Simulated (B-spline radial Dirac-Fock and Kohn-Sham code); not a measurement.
**Dipole and non-dipole photoemission parameters of Ra 4p3/2**

System: the free radium atom in the configuration 1s2 2s2 2p6 3s2 3p6 3d10 4s2 4p6 4d10 4f14 5s2 5p6 5d10 6s2 6p6 7s2; threshold 879.0 eV (tabulated edge). Level of theory: Dirac-Hartree-Slater photoionisation with a Latter tail; cross sections with all multipoles, angular parameters from the dipole term and its interference with E2; a radial finite-basis atomic code.

For linearly polarised light dσ/dΩ = σ/(4π) [1 + β P₂(cos θ) + (δ + γ cos²θ) sin θ cos φ], with θ from the polarisation vector and φ the angle between the beam and the projection of the electron momentum on the plane normal to the polarisation.

```tsv
hν (eV)	σ (kb)	β	γ	δ
1250	124	0.733	0.273	0.090
1253.6	123	0.739	0.276	0.089
1486.9	99.9	1.021	0.384	0.050
1520	97.1	1.050	0.388	0.047
1970	67.8	1.313	0.342	0.015
2350	51.7	1.435	0.250	0.005
3450	27.1	1.611	0.032	0.000
6000	9.39	1.734	-0.022	0.012
6890	7.05	1.748	0.040	0.016
7410	6.05	1.754	0.085	0.017
7840	5.36	1.757	0.127	0.019
9251.7	3.73	1.762	0.280	0.023
10700	?	?	?	?
11600	2.22	1.757	0.561	0.029
12600	1.83	1.752	0.682	0.032
15000	1.20	1.736	0.965	0.037
```

Q: Give the values at 10700 eV.

A: σ = 2.68 kb, β = 1.760, γ = 0.452, δ = 0.027.

Values without a named source are computed, but for edge energies of neutral atoms, which are taken from tables.
